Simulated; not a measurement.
All-electron atom: Ac0.8+ in [Ar] 3d10 4s1.2 4p6 4d10 4f14 5s2 5p6 5d10 6s2 6p6 6d1 7s2 (fractional occupations, a model configuration). All-electron calculation, Dirac Kohn-Sham, PBE, spin-unpolarised, spherical densities, finite nucleus; open shells fill j = l - 1/2 first; Fermi nuclear charge, rms radius 5.6697 fm. Program: a radial shooting solver on a logarithmic mesh with Libxc functionals.

Spin-orbit splittings of the eigenvalues, e(l+1/2) - e(l-1/2), with zeta = 2 splitting/(2l+1) and mean radii in bohr:

shell,occ.,splitting (eV),zeta (eV),<r> j=l-1/2,<r> j=l+1/2
2p,6,3250,2167,0.04832,0.05814
3p,6,742.4,495.0,0.1455,0.1632
3d,10,153.3,61.30,0.1410,0.1463
4p,6,191.5,127.6,0.3356,0.3710
4d,10,35.66,14.27,0.3691,0.3799
4f,14,9.066,2.590,0.3722,0.3775
5p,6,44.03,29.36,0.7393,0.8169
5d,10,6.530,2.612,0.9240,0.9520
6p,6,7.437,4.958,1.743,1.959
6d,1,0.5702,0.2281,2.888,3.010

The calculation behind this needed 0.21 s (wall time) on one thread (processor not recorded).
